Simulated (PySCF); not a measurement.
Species: C2F6S.
Atom-mapped SMILES: `[F:1][C:2]([F:3])([F:4])[S:5][C:6]([F:7])([F:8])[F:9]`

The same species was optimised twice, with GFN2-xTB and with PBE0-D3(BJ)/def2-SVP (PySCF), and the same property calculations (PySCF, gas phase) were run on both structures.

```tsv
coordinate	GFN2-xTB	PBE0-D3(BJ)/def2-SVP	change
S5–C6 (Å)	1.851	1.826	-0.025
C2–S5 (Å)	1.851	1.826	-0.025
C2–F3 (Å)	1.321	1.325	+0.004
C6–F9 (Å)	1.321	1.325	+0.004
C6–F7 (Å)	1.324	1.322	-0.002
C2–F4 (Å)	1.324	1.323	-0.001
C6–F8 (Å)	1.325	1.324	-0.001
F1–C2 (Å)	1.324	1.324	0.000
F3–C2–S5 (°)	108.4	106.1	-2.3
S5–C6–F9 (°)	108.4	106.2	-2.2
C2–S5–C6 (°)	97.6	99.1	+1.5
F4–C2–S5 (°)	111.6	112.6	+1.0
S5–C6–F7 (°)	111.6	112.5	+0.9
S5–C6–F8 (°)	111.6	112.4	+0.8
F1–C2–S5 (°)	111.6	112.4	+0.8
F1–C2–F3 (°)	108.6	109.1	+0.5
F1–C2–S5–C6 (°)	48	53	+5
C2–S5–C6–F7 (°)	-73	-69	+4
```

Rotational constants: A = 2559, B = 975.1, C = 933.8 MHz (GFN2-xTB) against A = 2555, B = 977.7, C = 934.3 MHz (PBE0-D3(BJ)/def2-SVP). Point groups within 0.08 Å: C2 and C2.

On the GFN2-xTB structure: HOMO (eV) -8.68 [PBE0/pcSseg-1]; LUMO (eV) -0.97 [PBE0/pcSseg-1]; dipole (D) 0.59 [PBE0/pcSseg-1]; GIAO shielding of F1 (×6) (mean) (ppm) 219.3 [PBE0/pcSseg-1]; GIAO shielding of C2/C6 (mean) (ppm) 48.0 [PBE0/pcSseg-1]; GIAO shielding of S5 (ppm) 251.2 [PBE0/pcSseg-1].

Problem. What do these properties become on the PBE0-D3(BJ)/def2-SVP structure?

Solution. 
```tsv
property	level	on GFN2-xTB	on PBE0-D3(BJ)/def2-SVP	change
HOMO (eV)	PBE0/pcSseg-1	-8.68	-8.74	-0.06
LUMO (eV)	PBE0/pcSseg-1	-0.97	-0.82	+0.15
dipole (D)	PBE0/pcSseg-1	0.59	0.52	-0.07
energy, GFN2-xTB geometry as zero (kcal/mol)	PBE0/pcSseg-1	0.0	-0.6	-0.6
GIAO shielding of F1 (×6) (mean) (ppm)	PBE0/pcSseg-1	219.3	222.0	+2.7
GIAO shielding of C2/C6 (mean) (ppm)	PBE0/pcSseg-1	48.0	49.1	+1.1
GIAO shielding of S5 (ppm)	PBE0/pcSseg-1	251.2	287.1	+35.9
```

The heavy atoms differ by 0.087 Å rms after alignment. Among bonds between heavy atoms C2–S5 and S5–C6 change most and about equally (-0.025 Å). Changes are differences of the printed values. Neither structure is proved a minimum here.

Shape of the structure used: `[F:1][C:2]([F:3])([F:4])[S:5][C:6]([F:7])([F:8])[F:9]`: F1–C2–S5–C6 53°, C2–S5–C6–F7 -69°.

Wall-clock times with 9 atoms in the input: PBE0/pcSseg-1 NMR shielding (2 runs), 15 to 18 s each; PBE0-D3(BJ)/def2-SVP geometry optimisation, 50 s. They ran on one thread of Arm Neoverse V1 (where recorded). Each time covers all that its run computed. Some hosts were shared, so the times are rough.
